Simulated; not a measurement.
Reactions of C2H7As (`C[AsH]C`).

Program: an electronic-structure code. Geometries: PBE0-D4/def2-TZVP. ΔE: electronic, gas phase. CBS: MP2 limit from def2 TZ/QZ plus the TZ coupled-cluster correction, frozen cores. This one scheme is used for every species, atoms too. Open shells (•) are unrestricted, without spin–orbit coupling. Spin–orbit coupling would lower the free atoms: a little for C. Bonds to As, Br are less sure, by a few kJ/mol each and by 10 to 20 or more in all where they break to atoms, as the def2 sets lack core-valence functions. Scalar relativity is left out up to krypton. Each species was taken in one conformer, which may not be the lowest.

| reaction | CCSD(T)/CBS(def2) (kJ/mol) |
| --- | --- |
| `C[AsH]C` + `O[BH][AlH2]` → `C[AsH][AlH2]` + `CBO` | -130 |
| `C[AsH]C` + `CC` → `CC[AsH]C` + CH₄ | -6 |
| `C[AsH]C` → As• + 2 C• + 7 H• | ? |
| `C[AsH]C` + `CC[SiH3]` → `C[AsH]C[SiH3]` + `CC` | -11 |
| `C[AsH]C` + SiH₄ → `C[AsH][SiH3]` + CH₄ | -60 |
| `C[AsH]C` + CH₃NH₂ → `CN[AsH]C` + CH₄ | -7 |
| `C[AsH]C` + `BrB1CC1` → `C[AsH]B1CC1` + `CBr` | 80 |
| `C[AsH]C` + `[AlH3]` → `C[AsH][AlH2]` + CH₄ | ? |
| `C[AsH]C` + `N[SiH3]` → `C[AsH]N[SiH3]` + CH₄ | -16 |
| `C[AsH]C` + `[SiH3]BN[SiH3]` → `C[AsH]N[SiH3]` + `CB[SiH3]` | ? |

Fill in the missing values. (An estimate is asked.)

The program gave: `C[AsH]C` → As• + 2 C• + 7 H•: +3414.3 kJ/mol; `C[AsH]C` + `[AlH3]` → `C[AsH][AlH2]` + CH₄: -88.2 kJ/mol; `C[AsH]C` + `[SiH3]BN[SiH3]` → `C[AsH]N[SiH3]` + `CB[SiH3]`: +124.6 kJ/mol.

Largest T1 diagnostic: 0.014, for `O[BH][AlH2]`.

Wall-clock times of runs on species here (4 to 13 atoms): PBE0-D4/def2-TZVP relaxation (21 runs), 0.85 to 99 s each on 2 to 4 threads, plus one NVIDIA H100 GPU for one of the runs; PBE0-D4/def2-TZVP vibrational analysis (18 runs), 1.7 s to 3.7 min each on 2 to 4 threads. They ran on various AMD EPYC, Arm Neoverse and Intel Xeon processors (where recorded). Some hosts and some GPUs were shared with other jobs. The program was a development build.
